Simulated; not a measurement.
The numbers below are computed, except where a source is named.
Polarisability of the actinium ion Ac+, [Rn] 7s2, at imaginary frequency. Level of theory: scalar-relativistic Kohn-Sham, exchange-only LDA, spin-unpolarised, spherical densities, finite nucleus; Fermi nuclear charge, rms radius 5.6697 fm (a radial shooting solver on a logarithmic mesh with Libxc functionals). Response by self-consistent Sternheimer equations with the Hartree and adiabatic exchange-only LDA kernel, the relativistic mass of each level held fixed and spin-orbit coupling left out.

| w (hartree) | alpha1(iw) (bohr^3) | alpha2(iw) (bohr^5) |
|---|---|---|
| 0.00266 | 100.4 | 2727 |
| 0.0143 | 99.70 | 2619 |
| 0.0360 | 96.01 | 2183 |
| 0.0697 | 85.87 | 1562 |
| 0.118 | 68.30 | 1085 |
| 0.186 | 48.14 | 758.6 |
| 0.280 | 31.54 | 510.3 |
| 0.413 | 20.34 | 322.1 |
| 0.605 | 13.15 | 191.3 |
| 0.892 | 8.338 | 107.2 |
| 1.35 | 4.976 | 55.88 |
| 2.12 | 2.713 | 26.14 |
| 3.59 | 1.298 | 10.33 |
| 6.94 | 0.4806 | 3.088 |
| 17.5 | 0.1096 | 0.5303 |

Static values: alpha1 = 100.4 bohr^3 (14.88 angstrom^3; uncoupled 182.1), alpha2 = 2731 bohr^5, alpha3 = 36370 bohr^7. C6 = 1434, C8 = 135900, triple-dipole C9 = 101000 atomic units. One-pole (London) frequency 4 C6 / (3 alpha1^2) = 0.190 hartree, against 0.313 for minus the highest occupied eigenvalue.

Time and hardware: the calculation behind this needed 1.1 s of wall time on one thread (processor not recorded).
